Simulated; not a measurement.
Results of a calculation; reference values are marked as such.
Exchange energies: the exact (Fock) value of the Kohn-Sham orbitals and density-functional approximations, in hartree. Species: B2+ [He] 2s1; Co4+ [Ar] 3d5; Hg+ [Xe] 4f14 5d10 6s1; Zn [Ar] 3d10 4s2; Ga3+ [Ar] 3d10. Level of theory: non-relativistic Kohn-Sham, r2SCAN, spin-polarised, spherical densities, point nucleus; meta-GGA in the generalised Kohn-Sham scheme (a radial shooting solver on a logarithmic mesh with Libxc functionals). Every spin shell is full or empty, so the densities are truly spherical. Functionals are evaluated on that one density, not self-consistently.

functional       B2+      Co4+       Hg+        Zn      Ga3+
exact       -3.22623  -56.6583  -345.013  -69.4940  -72.8364
LDA          -2.7941   -52.963   -331.91   -65.571   -68.599
B88          -3.2156   -56.655   -345.25   -69.789   -72.970
PBE          -3.1838   -56.362   -343.85   -69.452   -72.607
RPBE         -3.2364   -56.577   -344.26   -69.661   -72.835
WC           -3.1183   -55.946   -342.88   -69.003   -72.149
SOGGA        -3.0388   -54.972   -338.81   -67.846   -70.956
APBE         -3.2343   -56.900   -345.88   -70.083   -73.252
SCAN         -3.2242   -56.795   -345.22   -69.837   -73.062
MS2          -3.2403   -56.507   -342.74   -69.462   -72.629
MVS          -3.2208   -56.626   -345.34   -69.665   -72.921

Time and hardware: 5 timed runs behind this took 0.09 to 0.3 s of wall time each (median 0.16 s), on one thread (processor not recorded).
